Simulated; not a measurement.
Reactions of `F[CH]([SiH3])[AlH][SH]`.

Gas-phase electronic energies from the program, PBE0-D4/def2-TZVP geometries. CCSD(T)/CBS adds triple-zeta CCSD(T) − MP2 to the extrapolated MP2 energy (def2 sets, frozen cores). This one scheme is used for every species. For Br, Ga outer-core shells are correlated without core-valence functions, which leaves a few kJ/mol of doubt a bond. Scalar relativity is left out up to krypton. One conformer a species, not always the lowest. Close contacts that the SMILES don't draw, and that count in the energies: Ga···F 2.17 Å in `FC([SiH3])[O][GaH][Br]`.

(1) Order these by ΔE at CCSD(T)/CBS, lowest first. (Estimate.)
A. `F[CH]([SiH3])[AlH][SH]` + `NCF` → `FC[NH][AlH][SH]` + `FC[SiH3]`
B. `F[CH]([SiH3])[AlH][SH]` + `OB[SiH3]` → `[OH][AlH][SH]` + `FC([SiH3])B[SiH3]`
C. `F[CH]([SiH3])[AlH][SH]` + `[OH][GaH][Br]` → `FC([SiH3])[O][GaH][Br]` + `[AlH2][SH]`
D. `F[CH]([SiH3])[AlH][SH]` + `FC[SiH2]S` → `[F][AlH][CH](F)[SiH3]` + `SC[SiH2]S`
E. `F[CH]([SiH3])[AlH][SH]` + SiH₄ → `[SiH3][AlH][SH]` + `FC[SiH3]`

Largest T1 diagnostic: 0.014, for `OB[SiH3]`.

Answers

(1) D (-129.7 kJ/mol), A (-91.7 kJ/mol), B (-27.9 kJ/mol), E (-11.6 kJ/mol), C (+49.0 kJ/mol).

Wall times of runs on species here: PBE0-D4/def2-TZVP vibrational analysis (11 runs), 9 s to 3 min each. They ran on 2 threads of various AMD EPYC and Arm Neoverse processors (where recorded), plus one NVIDIA H100 GPU for one of the runs. Some shared hosts and GPUs; development build.
